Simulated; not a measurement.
The protactinium ion Pa4+, 87 electrons, occupied as [Rn] 5f1 (the NIST ground configuration). All-electron calculation, scalar-relativistic Kohn-Sham, XLYP, spin-polarised, spherical densities, point nucleus; open shells are filled with parallel spins first (spin-orbit coupling, left out, can overturn this in heavy ions). Program: a radial shooting solver on a logarithmic mesh with Libxc functionals.

Local quantities along the radius. ELF = 1/(1 + alpha^2) is the electron localisation function; alpha = (tau - tau_W)/tau_unif compares the Pauli kinetic energy density with that of the uniform gas (summed over spins); s = |grad rho|/(2 (3 pi^2)^(1/3) rho^(4/3)) is the reduced gradient. tau is taken from the large components.

r (bohr)     ELF    alpha       s
0.0007463  1.000  0.01867   1.102
0.001011   1.000  0.02100  0.9373
0.001371   0.999  0.02441  0.8165
0.001843   0.999  0.02948  0.7334
0.002498   0.999  0.03781  0.6783
0.003385   0.997  0.05214  0.6502
0.004588   0.994  0.07888  0.6478
0.006218   0.982   0.1339  0.6702
0.008427   0.937   0.2590  0.7124
0.01142    0.764   0.5565  0.7458
0.01548    0.445    1.116  0.6785
0.02081    0.339    1.397  0.4494
0.0282     0.534   0.9346  0.2848
0.03822    0.734   0.6024  0.3336
0.0518     0.659   0.7195  0.4554
0.07021    0.372    1.299  0.4063
0.09515    0.492    1.016  0.2047
0.129      0.707   0.6434  0.3222
0.1748     0.428    1.157  0.4606
0.235      0.399    1.228  0.1706
0.3184     0.715   0.6317  0.2829
0.4316     0.500    1.001  0.5403
0.5849     0.371    1.302  0.3609
0.7927     0.652   0.7298  0.4310
1.074      0.406    1.209  0.6088
1.456      0.502   0.9955  0.5393
1.973      0.714   0.6334  0.9148
2.653      0.437    1.134   2.061
3.595      0.035    5.282   6.094
4.873      0.000    75.19   28.18

On this mesh the ELF has minima near r = 0.021, 0.082, 0.20, 0.50, 1.3 bohr, which separate the shells, and maxima near 0.044 (0.74), 0.13 (0.71), 0.32 (0.71), 0.79 (0.65), 2.0 (0.71).

Self-consistent cycle (total energy in hartree, residual of the potential): 1: -27174.29776, 3e+01; 2: -27199.90173, 1e+01; 3: -27206.28284, 1e+00; 4: -27205.95270, 7e-01; 5: -27205.99529, 1e-01; 6: -27206.00563, 2e-02; 7: -27206.00590, 5e-03; 8: -27206.00588, 2e-04; 9: -27206.00589, 2e-05; 10: -27206.00589, 6e-06; 11: -27206.00589, 5e-06; 12: -27206.00589, 2e-07; 13: -27206.00589, 2e-08; 14: -27206.00589, 1e-09.

Timing: the calculation behind this took 0.56 s on one thread (processor not recorded).
